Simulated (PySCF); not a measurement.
## ¹⁹F chemical shifts

- GIAO PBE0/pcSseg-1 shieldings
- structure optimised with GFN2-xTB
- program: PySCF 2.14
- non-relativistic, one averaged value for each set of equivalent atoms, gas phase, one conformer

Shieldings were converted by a linear fit to measured shifts: ¹⁹F (scatter 6.0 ppm rms, 7.0 ppm with the 5 outliers that the fit left out vs CFCl3, solution or neat liquid, with a term for F on sp3 carbon). Occasional misses reach two or three times the rms, and more in compound classes unlike the fitted ones.

Q: Give the ¹⁹F shifts of `O=c1c(F)c(OC(F)F)c1=O`, `OC(C(F)(F)F)C(F)(F)F`.

A: 
| compound | environment | δ (ppm) |
| --- | --- | --- |
| [O:1]=[c:2]1[c:3]([F:4])[c:5]([O:6][CH:7]([F:8])[F:9])[c:10]1=[O:11] | F4: fluorine on an unsaturated ring | -73.1 |
| [O:1]=[c:2]1[c:3]([F:4])[c:5]([O:6][CH:7]([F:8])[F:9])[c:10]1=[O:11] | F8/9: fluorine of a CF2 group (×2) | -79.8 |
| OC(C(F)(F)F)C(F)(F)F | fluorine of a CF3 group (×6) | -75.5 |

Q: Match the shifts -77.3, -99.8, -261.0 ppm to `FC[Si]([SiH3])([SiH3])CO[SiH3]`, `Fc1ccccp1`, `Fc1ccpcc1`.

A: -77.3: Fc1ccccp1 (aryl fluorine); -99.8: Fc1ccpcc1 (aryl fluorine); -261.0: FC[Si]([SiH3])([SiH3])CO[SiH3] (fluorine on an sp3 carbon).

Cost: 5 timed runs behind this (PBE0/pcSseg-1 NMR shielding; inputs of 11 to 21 atoms) needed 17 s to 1.7 min of wall time each (median 40 s), on one thread of Arm Neoverse N1 or Arm Neoverse V1 (where recorded). Some hosts were shared, so the times are rough.
